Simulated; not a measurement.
GaH6NOSi (`[NH2][GaH][O][SiH3]`). Charge 0, multiplicity 1.

```xyz
10

N     0.429   -2.166   -1.245
Ga    0.840   -0.835   -0.104
O    -0.459    0.386    0.000
Si   -0.799    1.775    0.771
H     1.025   -2.948   -1.446
H    -0.438   -2.196   -1.754
H     2.140   -0.692    0.725
H    -2.039    1.625    1.580
H     0.308    2.180    1.687
H    -1.008    2.872   -0.214
```

What are the harmonic wavenumbers in cm⁻¹ at PBE0-D4/def2-TZVP (finite differences of forces, unscaled)? (An estimate is asked.)

The calculation gave: 43, 60, 79, 179, 190, 390, 490, 516, 582, 726, 728, 739, 753, 954, 959, 992, 1046, 1556, 2048, 2185, 2207, 2213, 3626, 3736.

Is this a minimum?

Yes, all 24 modes are real.

Give the ideal-gas thermochemistry at 298.15 K and 1 bar (rigid rotor, harmonic oscillator; point group Cs, symmetry number 1).

Zero-point energy 161.5 kJ/mol; H(298) − E = 184.8 kJ/mol; entropy 375.0 J/(mol·K), of which translation 169.9, rotation 111.6, vibration 93.5; G(298) − E = 73.0 kJ/mol. Modes under 100 cm⁻¹ are hindered rotations or soft bends, so the harmonic entropy is rough.

Rotational constants (cm⁻¹)?

0.4845, 0.05248, 0.04815.

Wall times of runs on this molecule (10 atoms): PBE0-D4/def2-TZVP relaxation, 98 s; PBE0-D4/def2-TZVP vibrational analysis, 1.7 min. They ran on 4 threads of Arm Neoverse V2. The hosts were shared, so the times are rough. The program was a development build.
